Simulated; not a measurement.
Isoelectronic series with 10 electrons, each ion in its NIST ground configuration. Method: scalar-relativistic Kohn-Sham, r2SCAN, spin-unpolarised, spherical densities, finite nucleus; meta-GGA in the generalised Kohn-Sham scheme; Fermi nuclear charge, rms radius of each element as measured or else 0.836 A^(1/3) + 0.57 fm; computed with a radial shooting solver on a logarithmic mesh with Libxc functionals. Total energies (hartree) and mean radii <r> (bohr) (* marks an orbital that is empty in some or all of the ions):

ion    configuration  E (hartree)     3d*     3p*     3s*       2p       2s       1s
Ho57+           [Ne]   -8886.8632  0.1753  0.2006  0.2064  0.07643  0.08655  0.02072
Er58+           [Ne]   -9179.8203  0.1723  0.1971  0.2027  0.07512  0.08496  0.02035
Tm59+           [Ne]   -9478.4583  0.1693  0.1937  0.1990  0.07386  0.08342  0.01999
Yb60+           [Ne]   -9782.7580  0.1665  0.1905  0.1955  0.07263  0.08192  0.01965
Lu61+           [Ne]  -10092.8497  0.1638  0.1873  0.1920  0.07143  0.08047  0.01930
Hf62+           [Ne]  -10408.8444  0.1612  0.1842  0.1887  0.07028  0.07904  0.01897
Ta63+           [Ne]  -10730.7555  0.1586  0.1812  0.1854  0.06915  0.07766  0.01865
W64+            [Ne]  -11058.6669  0.1561  0.1783  0.1822  0.06805  0.07631  0.01833
Re65+           [Ne]  -11392.6748  0.1537  0.1754  0.1791  0.06699  0.07499  0.01802
Os66+           [Ne]  -11732.8187  0.1514  0.1727  0.1761  0.06595  0.07371  0.01772
Ir67+           [Ne]  -12079.2665  0.1491  0.1700  0.1732  0.06494  0.07245  0.01743
Pt68+           [Ne]  -12432.0268  0.1469  0.1674  0.1703  0.06396  0.07123  0.01714
Au69+           [Ne]  -12791.2394  0.1448  0.1649  0.1675  0.06300  0.07003  0.01685
Hg70+           [Ne]  -13156.9628  0.1427  0.1624  0.1648  0.06206  0.06886  0.01658
Tl71+           [Ne]  -13529.3405  0.1406  0.1600  0.1622  0.06115  0.06772  0.01631
Pb72+           [Ne]  -13908.4327  0.1387  0.1577  0.1596  0.06026  0.06659  0.01604
Bi73+           [Ne]  -14294.3755  0.1367  0.1554  0.1570  0.05939  0.06550  0.01578
Po74+           [Ne]  -14687.2296  0.1348  0.1532  0.1545  0.05854  0.06442  0.01552
At75+           [Ne]  -15087.2873  0.1330  0.1510  0.1521  0.05772  0.06337  0.01527
Rn76+           [Ne]  -15494.1351  0.1312  0.1489  0.1497  0.05691  0.06234  0.01503
Fr77+           [Ne]  -15908.6287  0.1295  0.1468  0.1474  0.05612  0.06133  0.01479

Run times: 21 timed runs behind this needed 0.06 s of wall time each, on one thread (processor not recorded).
